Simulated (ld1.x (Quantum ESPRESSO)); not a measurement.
## Which change was made? (Ac, TM)

ld1.x (Quantum ESPRESSO) 7.5 input, shortened:

```
&input
   title='Ac', zed=89., rel=1, dft='PBE', iswitch=3,
   config='[Rn] 5f0 6d1 7s1 7p0'
 /
 &inputp
   pseudotype=2, tm=.true., lloc=-1, rcloc=3.45,
   nlcc=.false.
 /
4
6S  1  0   2.00   0.00  2.40  2.40  0.0
6P  2  1   6.00   0.00  2.45  2.45  0.0
6D  3  2   1.00   0.00  4.10  4.10  0.0
5F  4  3   0.00   0.00  1.75  1.75  0.0
 &test
   configts(1)='5f0 6s2 6p6 6d1 7s1 7p0'
 /
```

Occupied shells without a wave of their own: 7s. They enter only through the test configuration that unscreens the potential.

Cutoffs, loose and tight: the cutoffs (Ry, on a coarse ladder) from which the occupation-weighted sum of valence levels, in a spherical-Bessel basis at the reference potential, stays within 10 and 1 mRy of its value at 400 Ry. They do not see the model core or the augmentation charge, which bear on the density cutoff. Test errors are all-electron minus pseudo excitation energies from the reference, over the configurations 5f0 6s2 6p6 6d1 7s2 7p0; 5f0 6s2 6p6 6d1 7s0 7p0; 5f0 6s2 6p6 6d0 7s0 7p0; 5f1 6s2 6p6 6d1 7s0 7p0; 5f0 6s2 6p6 6d0 7s2 7p1; 5f0 6s2 6p6 6d2 7s0 7p0; 5f0 6s2 6p5 6d1 7s2 7p0; variants that change the core or the reference have their own tests. The largest error is taken over the tests solved by every variant that gives reliable tests at all, those not shown here included: 5f0 6s2 6p5 6d1 7s2 7p0; 5f0 6s2 6p6 6d0 7s0 7p0; 5f0 6s2 6p6 6d0 7s2 7p1; 5f0 6s2 6p6 6d1 7s0 7p0; 5f0 6s2 6p6 6d1 7s2 7p0; 5f0 6s2 6p6 6d2 7s0 7p0.

The base gives: outcome: generated, misses its reference levels by 1.65 eV; cutoff, loose: 30 Ry; cutoff, tight: 40 Ry; bound ghosts: none; largest test error (meV): -3125.

Question: After one change the result is: outcome: generated, misses its reference levels by 1.65 eV; cutoff, loose: 40 Ry; cutoff, tight: 50 Ry; bound ghosts: none; largest test error (meV): -3124. Which change was it?
A. reference 6s2 6p6 6d1 7s2 7p0; wave 5f (bound): rc 1.75 bohr becomes 5f channel at 0.25 Ry: rc 1.75 bohr
B. wave 6p (bound): rc 2.45 bohr becomes 6p (bound): rc 1.88 bohr
C. wave 6s (bound): rc 2.40 bohr becomes 6s (bound): rc 2.08 bohr

Answer: B. The others give: wave 6s (bound): rc 2.40 bohr becomes 6s (bound): rc 2.08 bohr → outcome: generated, misses its reference levels by 1.96 eV; cutoff, loose: 35 Ry; cutoff, tight: 55 Ry; bound ghosts: none; largest test error (meV): -3894 | reference 6s2 6p6 6d1 7s2 7p0; wave 5f (bound): rc 1.75 bohr becomes 5f channel at 0.25 Ry: rc 1.75 bohr → outcome: generated, misses its reference levels by 1.41 eV; cutoff, loose: 30 Ry; cutoff, tight: 40 Ry; bound ghosts: none; largest test error (meV): -7252.

Cost: 4 timed runs behind this needed 2.7 to 4 s of wall time each, on one thread (processor not recorded).
